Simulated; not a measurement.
**Nudged elastic band run: CH6FNSi**

Input file:

```yaml
crystal:
  periodic: [false, false, false]
  atoms:
    - { symbol: C, position_ang: [-0.855796, 0.858907, -0.709088] }
    - { symbol: "N", position_ang: [-0.506494, -0.082559, 0.3289] }
    - { symbol: Si, position_ang: [1.034208, -0.737097, 0.618452] }
    - { symbol: F, position_ang: [1.445433, -1.922119, -0.408887] }
    - { symbol: H, position_ang: [-1.324108, 0.385581, -1.581139] }
    - { symbol: H, position_ang: [-1.538829, 1.629788, -0.336803] }
    - { symbol: H, position_ang: [0.043762, 1.370709, -1.061885] }
    - { symbol: H, position_ang: [-1.300079, -0.527427, 0.760191] }
    - { symbol: H, position_ang: [1.034477, -1.340793, 1.962541] }
    - { symbol: H, position_ang: [2.050526, 0.313909, 0.430819] }
basis:
  gaussian: { orbitals: def2-SVP }
hamiltonian:
  xc: { name: BHLYP }
  dispersion: d4
neb:
  order_check: false
  images: 5
  f_tol: 0.05
  max_iterations: 60
  final_atoms:
    - { symbol: C, position_ang: [-0.97890554, 0.60177513, -0.80785539] }
    - { symbol: "N", position_ang: [-0.36869249, 0.20501863, 0.43929364] }
    - { symbol: Si, position_ang: [1.03550839, -0.73378254, 0.61972067] }
    - { symbol: F, position_ang: [2.40921014, 0.08797037, 0.36301635] }
    - { symbol: H, position_ang: [-2.0702332, 0.52293849, -0.76228872] }
    - { symbol: H, position_ang: [-0.72653188, 1.62744001, -1.10416483] }
    - { symbol: H, position_ang: [-0.64300975, -0.0601416, -1.61087433] }
    - { symbol: H, position_ang: [-0.7018432, 0.71760578, 1.23912818] }
    - { symbol: H, position_ang: [1.03029435, -1.81137506, -0.38604264] }
    - { symbol: H, position_ang: [1.0973032, -1.20855022, 2.01316808] }
  initial_path:
    images:
      - { positions_ang: [[-0.855796, 0.858907, -0.709088], [-0.506494, -0.082559, 0.3289], [1.034208, -0.737097, 0.618452], [1.445433, -1.922119, -0.408887], [-1.324108, 0.385581, -1.581139], [-1.538829, 1.629788, -0.336803], [0.043762, 1.370709, -1.061885], [-1.300079, -0.527427, 0.760191], [1.034477, -1.340793, 1.962541], [2.050526, 0.313909, 0.430819]] }
      - { positions_ang: [[-0.86231683, 0.78777714, -0.7253359], [-0.39134013, 0.10517064, 0.36747029], [1.03625547, -0.71602057, 0.61107537], [1.50623006, -1.62617271, -0.54938325], [-1.38335105, 0.18696944, -1.40917812], [-1.56610003, 1.5967814, -0.43910641], [-0.05053914, 1.23376047, -1.24867647], [-1.12619314, -0.25115639, 0.89800516], [0.83520687, -1.53003286, 1.72940529], [2.08524792, 0.16182244, 0.76882505]] }
      - { positions_ang: [[-0.86883766, 0.71664727, -0.74158379], [-0.27618627, 0.29290028, 0.40604058], [1.03830294, -0.69494414, 0.60369873], [1.56702712, -1.33022641, -0.68987951], [-1.4425941, -0.01164213, -1.23721724], [-1.59337106, 1.5637748, -0.54140983], [-0.14484028, 1.09681195, -1.43546794], [-0.95230727, 0.02511422, 1.03581932], [0.63593674, -1.71927272, 1.49626958], [2.11996984, 0.00973588, 1.10683111]] }
      - { positions_ang: [[-0.87535849, 0.64551741, -0.75783169], [-0.1610324, 0.48062991, 0.44461086], [1.04035042, -0.67386771, 0.5963221], [1.62782418, -1.03428012, -0.83037576], [-1.50183716, -0.21025369, -1.06525636], [-1.62064209, 1.5307682, -0.64371324], [-0.23914143, 0.95986342, -1.62225941], [-0.77842141, 0.30138483, 1.17363348], [0.43666662, -1.90851258, 1.26313387], [2.15469177, -0.14235067, 1.44483716]] }
      - { positions_ang: [[-0.90987417, 0.63093665, -0.77450626], [-0.23025243, 0.38875949, 0.44283845], [1.03873641, -0.69383932, 0.60412162], [1.88828617, -0.66019662, -0.43257839], [-1.69130251, 0.0341437, -0.96426715], [-1.32260535, 1.56299214, -0.7971971], [-0.3737642, 0.61986175, -1.61846439], [-0.75289534, 0.44012515, 1.19546505], [0.63454253, -1.87613341, 0.71340837], [1.80222891, -0.49775052, 1.6342808]] }
      - { positions_ang: [[-0.94438986, 0.61635589, -0.79118082], [-0.29947246, 0.29688906, 0.44106604], [1.0371224, -0.71381093, 0.61192114], [2.14874815, -0.28611312, -0.03478102], [-1.88076785, 0.2785411, -0.86327793], [-1.02456861, 1.59521608, -0.95068096], [-0.50838698, 0.27986007, -1.61466936], [-0.72736927, 0.57886546, 1.21729661], [0.83241844, -1.84375423, 0.16368286], [1.44976605, -0.85315037, 1.82372444]] }
      - { positions_ang: [[-0.97890554, 0.60177513, -0.80785539], [-0.36869249, 0.20501863, 0.43929364], [1.03550839, -0.73378254, 0.61972067], [2.40921014, 0.08797037, 0.36301635], [-2.0702332, 0.52293849, -0.76228872], [-0.72653188, 1.62744001, -1.10416483], [-0.64300975, -0.0601416, -1.61087433], [-0.7018432, 0.71760578, 1.23912818], [1.03029435, -1.81137506, -0.38604264], [1.0973032, -1.20855022, 2.01316808]] }
```

Launched with:

```bash
$ dft run input.yaml --threads 1 --pin off --max-ram 2048MiB --backend cpu --events-out ev --progress --plain --runs-dir out
```

Output, in part (warnings, iteration lines, the closing report on the highest movable image, with atoms numbered from 0):

```
NEB end point (image 0): max|allowed force component| = 7.364e-3 eV/Å (the criterion of neb.relax_end_points is 1.000e-2)
NEB end point (image 6): max|allowed force component| = 7.439e-3 eV/Å (the criterion of neb.relax_end_points is 1.000e-2)
NEB iter   1: max|band force component| = 1.631e1 eV/Å  barrier→ = 4.5954 eV  barrier← = 4.5953 eV  Δτ_max = 0.2000 Å  (169 SCF iters)
NEB iter   2: max|band force component| = 6.587e0 eV/Å  barrier→ = 1.0495 eV  barrier← = 1.0495 eV  Δτ_max = 0.1020 Å  (142 SCF iters)
NEB iter   3: max|band force component| = 2.700e0 eV/Å  barrier→ = 0.2941 eV  barrier← = 0.2941 eV  Δτ_max = 0.1039 Å  (142 SCF iters)
NEB iter   4: max|band force component| = 8.137e-1 eV/Å  barrier→ = 0.1990 eV  barrier← = 0.1990 eV  Δτ_max = 0.0882 Å  (143 SCF iters)
NEB iter   5: max|band force component| = 3.162e-1 eV/Å  barrier→ = 0.1882 eV  barrier← = 0.1882 eV  CI = image 3  Δτ_max = 0.1988 Å  (143 SCF iters)
NEB iter   6: max|band force component| = 4.669e-1 eV/Å  barrier→ = 0.1976 eV  barrier← = 0.1975 eV  CI = image 3  Δτ_max = 0.0615 Å  (143 SCF iters)
NEB iter   7: max|band force component| = 1.487e-1 eV/Å  barrier→ = 0.1896 eV  barrier← = 0.1896 eV  CI = image 3  Δτ_max = 0.1004 Å  (139 SCF iters)
NEB iter   8: max|band force component| = 1.287e-1 eV/Å  barrier→ = 0.1829 eV  barrier← = 0.1829 eV  CI = image 3  Δτ_max = 0.0995 Å  (147 SCF iters)
NEB iter   9: max|band force component| = 6.889e-2 eV/Å  barrier→ = 0.1785 eV  barrier← = 0.1784 eV  CI = image 3  Δτ_max = 0.0997 Å  (136 SCF iters)
NEB iter  10: max|band force component| = 5.813e-2 eV/Å  barrier→ = 0.1767 eV  barrier← = 0.1767 eV  CI = image 3  Δτ_max = 0.0495 Å  (143 SCF iters)
NEB iter  11: max|band force component| = 3.445e-2 eV/Å  barrier→ = 0.1763 eV  barrier← = 0.1763 eV  CI = image 3  Δτ_max = 0.0000 Å  (267 SCF iters)
Total energy: -13212.27318203 eV, -485.5420838392 hartree
Atom 0 at    -0.951784     0.659336    -0.784844 Å, force     0.000162     0.008813     0.027556 eV/Å
Atom 1 at    -0.400739     0.154996     0.453135 Å, force    -0.010894     0.002421    -0.008633 eV/Å
Atom 2 at     1.062827    -0.699015     0.645145 Å, force    -0.014120     0.000682    -0.022177 eV/Å
Atom 3 at     1.685705    -0.821981    -0.841812 Å, force     0.005508    -0.002192     0.014431 eV/Å
Atom 4 at    -1.926727     0.213806    -1.015436 Å, force    -0.001584     0.000749    -0.008086 eV/Å
Atom 5 at    -1.075570     1.748747    -0.767198 Å, force    -0.001152    -0.002654    -0.013637 eV/Å
Atom 6 at    -0.279208     0.419414    -1.609322 Å, force     0.000385    -0.001052     0.004848 eV/Å
Atom 7 at    -0.968795     0.341065     1.262710 Å, force    -0.001715     0.000484     0.000815 eV/Å
Atom 8 at     0.883020    -2.070732     1.171048 Å, force     0.017040     0.007076     0.004935 eV/Å
Atom 9 at     2.054371     0.003263     1.489676 Å, force     0.006369    -0.014329    -0.000053 eV/Å
Dipole moment:    -0.343718     0.152505     0.260037 e Å
```

It converged. A vibrational analysis at the climbing image gives one clearly imaginary mode, 151i cm⁻¹: a first-order saddle point.

Final band (atoms are numbered from 1 in the order of the input):

```json
{"image": "0", "path coordinate (Å)": "0.00", "energy (eV)": "0.000", "dihedral H8–N2–Si3–F4 (°)": "87"}
{"image": "1", "path coordinate (Å)": "0.99", "energy (eV)": "0.037", "dihedral H8–N2–Si3–F4 (°)": "111"}
{"image": "2", "path coordinate (Å)": "1.99", "energy (eV)": "0.109", "dihedral H8–N2–Si3–F4 (°)": "147"}
{"image": "3", "path coordinate (Å)": "2.98", "energy (eV)": "0.176", "dihedral H8–N2–Si3–F4 (°)": "179"}
{"image": "4", "path coordinate (Å)": "3.99", "energy (eV)": "0.109", "dihedral H8–N2–Si3–F4 (°)": "-148"}
{"image": "5", "path coordinate (Å)": "5.00", "energy (eV)": "0.037", "dihedral H8–N2–Si3–F4 (°)": "-112"}
{"image": "6", "path coordinate (Å)": "6.00", "energy (eV)": "0.000", "dihedral H8–N2–Si3–F4 (°)": "-87"}
```

Run time: 4.1 min on 1 thread of Intel(R) Xeon(R) Platinum 8488C (Sapphire Rapids) (shared host), peak memory 0.19 GiB.
